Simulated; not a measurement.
**Nudged elastic band run: Pt$_{4}$Se$_{8}$S**

Input:

```yaml
crystal:
  lattice:
    - [7.5, 0.0, 0.0]
    - [-3.75, 6.495191, 0.0]
    - [0.0, 0.0, 14.9]
  atoms:
    - { symbol: Pt, position: [-0.01048161, 0.01120021, 0.15958505] }
    - { symbol: Se, position: [0.32034803, 0.17776258, 0.24886738] }
    - { symbol: Se, position: [0.15668728, 0.34721573, 0.07217572] }
    - { symbol: Pt, position: [-0.01047856, 0.51606069, 0.15960707] }
    - { symbol: Se, position: [0.32037121, 0.68035751, 0.24885526] }
    - { symbol: Se, position: [0.15455592, 0.84612824, 0.07009737] }
    - { symbol: Pt, position: [0.48465099, 0.01119691, 0.1595936] }
    - { symbol: Se, position: [0.82126037, 0.17942145, 0.24210876] }
    - { symbol: Se, position: [0.65351338, 0.34721166, 0.07217974] }
    - { symbol: Pt, position: [0.48789936, 0.51281691, 0.16186176] }
    - { symbol: Se, position: [0.82295576, 0.6803769, 0.24886715] }
    - { symbol: Se, position: [0.65350026, 0.84402848, 0.07218024] }
    - { symbol: S, position: [0.8214018, 0.17909805, 0.3826787] }
magnetization:
  spin_polarized: true
basis:
  ecutwfc: 420.0
kpoints:
  mp_grid: { grid: [2, 2, 1] }
hamiltonian:
  xc: pbe
scf:
  occupations: { method: gaussian, width: 0.02 }
  lower_state_search: "off"
neb:
  images: 5
  f_tol: 0.05
  initial_path: idpp
  max_iterations: 36
  optimiser: lbfgs
  final_atoms:
    - { symbol: Pt, position: [-0.01047858, 0.01606065, 0.15960707] }
    - { symbol: Se, position: [0.32037119, 0.18035747, 0.24885526] }
    - { symbol: Se, position: [0.1545559, 0.3461282, 0.07009737] }
    - { symbol: Pt, position: [-0.01048163, 0.51120017, 0.15958505] }
    - { symbol: Se, position: [0.32034801, 0.67776254, 0.24886738] }
    - { symbol: Se, position: [0.15668726, 0.84721569, 0.07217572] }
    - { symbol: Pt, position: [0.48789934, 0.01281687, 0.16186176] }
    - { symbol: Se, position: [0.82295574, 0.18037686, 0.24886715] }
    - { symbol: Se, position: [0.65350024, 0.34402844, 0.07218024] }
    - { symbol: Pt, position: [0.48465097, 0.51119687, 0.1595936] }
    - { symbol: Se, position: [0.82126035, 0.67942141, 0.24210876] }
    - { symbol: Se, position: [0.65351336, 0.84721162, 0.07217974] }
    - { symbol: S, position: [0.82140178, 0.67909801, 0.3826787] }
  order_check: true
```

Command:

```bash
$ dft run input.yaml --threads 4 --pin off --max-ram 10240MiB --backend cpu --events-out ev --progress --plain --runs-dir out
```

Output, in part (warnings, iteration lines):

```
NEB end point (image 0): max|allowed force component| = 2.386e-3 eV/Å (the criterion of neb.relax_end_points is 1.000e-2)
NEB end point (image 6): max|allowed force component| = 2.386e-3 eV/Å (the criterion of neb.relax_end_points is 1.000e-2)
NEB iter   1: max|band force component| = 2.658e0 eV/Å  barrier→ = 1.9563 eV  barrier← = 1.9563 eV  Δτ_max = 0.0413 Å  (94 SCF iters)
NEB iter   2: max|band force component| = 2.220e0 eV/Å  barrier→ = 1.8826 eV  barrier← = 1.8826 eV  Δτ_max = 0.2000 Å  (45 SCF iters)
NEB iter   3: max|band force component| = 1.674e0 eV/Å  barrier→ = 1.5365 eV  barrier← = 1.5365 eV  Δτ_max = 0.2000 Å  (56 SCF iters)
NEB iter   4: max|band force component| = 2.290e0 eV/Å  barrier→ = 1.1927 eV  barrier← = 1.1927 eV  Δτ_max = 0.0342 Å  (51 SCF iters)
NEB iter   5: max|band force component| = 1.420e0 eV/Å  barrier→ = 1.1547 eV  barrier← = 1.1547 eV  Δτ_max = 0.0571 Å  (42 SCF iters)
NEB iter   6: max|band force component| = 1.289e0 eV/Å  barrier→ = 1.0571 eV  barrier← = 1.0571 eV  Δτ_max = 0.1075 Å  (45 SCF iters)
NEB iter   7: max|band force component| = 9.229e-1 eV/Å  barrier→ = 0.9070 eV  barrier← = 0.9070 eV  Δτ_max = 0.1700 Å  (44 SCF iters)
NEB iter   8: max|band force component| = 7.763e-1 eV/Å  barrier→ = 0.7903 eV  barrier← = 0.7903 eV  Δτ_max = 0.1436 Å  (47 SCF iters)
[... lines left out ...]
NEB iter  36: max|band force component| = 1.465e-1 eV/Å  barrier→ = 0.6092 eV  barrier← = 0.6092 eV  CI = image 3  Δτ_max = 0.0028 Å  (21 SCF iters)
Error: NEB band did not converge after 36 iterations: max|band force component| = 1.46e-1 eV/Å (threshold 5.0e-2); raise `neb.max_iterations` in a new run, which can start from the last band evaluated (`neb.initial_path`, with `crystal.atoms` and `neb.final_atoms` set to its first and last images), …
```

The run ended unconverged. The band didn't meet its force threshold, so its energies are provisional: the largest band force was still 0.15 eV/Å, and over the last iterations the top stayed at 0.61 eV. Limits of this set-up: coarse k mesh, slab without dipole correction, a typed lattice constant that wasn't relaxed here.

Final band (atoms are numbered from 1 in the order of the input):

```tsv
image	path coordinate (Å)	energy (eV)	Se8–S13 (Å)	Se11–S13 (Å)
0	0.00	0.00	2.09	4.24
1	0.72	0.08	2.11	3.60
2	1.45	0.32	2.15	3.00
3	2.20	0.61	2.34	2.29
4	2.92	0.31	3.01	2.15
5	3.63	0.08	3.60	2.11
6	4.35	0.00	4.24	2.09
```

The run took 20 min on 4 threads of Arm Neoverse V2, with other jobs on the host, peak memory 4.7 GiB.
